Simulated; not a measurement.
Calculated with an electronic-structure code (gas phase, PBE0-D4/def2-TZVP geometries, no zero-point term in ΔE). CBS: MP2 limit from def2 TZ/QZ plus the TZ coupled-cluster correction, frozen cores. DFT in def2-TZVPP.

Consider the isomerisation: `C=C1B(Cl)C1C` → `C=C1BCC1Cl`.

| level | ΔE (kcal/mol) |
| --- | --- |
| PBE0-D4 | 12.7 |
| ωB97X-V | 11.0 |
| PBE | 14.4 |
| CCSD/def2-TZVPP | 11.7 |

(1) What does CCSD(T)/CBS give? (Estimate.)

Largest T1 diagnostic among the species: 0.012.

## Answers

(1) The calculation gave: +11.1 kcal/mol. The listed levels differ from it by 1.6, -0.1, 3.3, 0.6 kcal/mol.

The D4 term adds −1.2 kcal/mol with B3LYP and −0.5 kcal/mol with PBE0; it sums over pairs of atoms, weighted by their polarisabilities, and B3LYP, whose exchange is more repulsive, gets the larger term. From PBE to PBE0 (25 % exact exchange), in def2-TZVPP and without D4, ΔE moves by −1.2 kcal/mol.

B3LYP here is the variant with VWN-RPA as its local correlation; programs differ in this.

CCSD(T)/CBS has its own doubt, a few kJ/mol and more with outer-core shells, so smaller differences from it don't rank the levels.

Wall-clock times of runs on species here (12 atoms): PBE0-D4/def2-TZVPP single point (2 runs), 3.2 to 4 s each; CCSD(T)/def2-TZVPP single point (2 runs), 3.5 to 4.8 min each. They ran on 4 threads of Arm Neoverse V1 or Arm Neoverse V2. The hosts were shared, and the program was a development build.
